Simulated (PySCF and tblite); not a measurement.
Results of a calculation; reference values are marked as such.
C₉H₆OS₂, numbered as in [CH:1]#[C:2][c:3]1[cH:4][s:5][c:6]2[cH:7][c:8]([O:9][CH3:10])[s:11][c:12]12. Level: B3LYP-D3(BJ)/def2-SVP (IEF-PCM, tetrahydrofuran)//GFN2-xTB, thermal terms from GFN2-xTB, symmetry numbers and mirror pairs counted. Conformers within 2.5 kcal/mol (GFN2-xTB free energy) were kept, 2 at most. GIAO shieldings: mPW1PW91/pcSseg-1 (IEF-PCM, tetrahydrofuran). Shifts are against TMS (¹H), TMS (¹³C) at the same level. Programs: PySCF with density fitting and tblite.

Torsions listed: S11–C8–O9–C10.

| conformer | shape | point group | mirror pair | ΔE(DFT) | Δ(G−E) at 250 K | δ C7 (ppm) |
| --- | --- | --- | --- | --- | --- | --- |
| 1 | 180° | Cs | no | 0.00 | 0.00 | 99.6 |
| 2 | 0° | Cs | no | 0.86 | -0.10 | 103.3 |

Energies in kcal/mol; the thermal term leaves out symmetry numbers and mirror images.

Task: Work out the weights at 250 K and the ¹³C shift of C7 under fast exchange.

Result: RT = 0.497 kcal/mol. Each conformer gets RT ln(σ/g), with σ the rotational symmetry number and g = 2 for a mirror pair: 1: σ = 1, g = 1, G = 0.00 + 0.00 + 0.00 = 0.00, 0.00 above the lowest, exp(−ΔG/RT) = 1.000; 2: σ = 1, g = 1, G = 0.86 − 0.10 + 0.00 = 0.77, 0.77 above the lowest, exp(−ΔG/RT) = 0.213. The sum is 1.213, so the weights are 82.5, 17.5 %. The averaged shift is 100.2 ppm. At 298.15 K it is 100.4 ppm. At 298.15 K the leading conformer alone gives 99.6 ppm and bare DFT energies give 100.3 ppm.

The calculation behind this (18 atoms in its input) took 2.6 min of wall time on one thread of Arm Neoverse V2. The host was shared, so the time is rough.
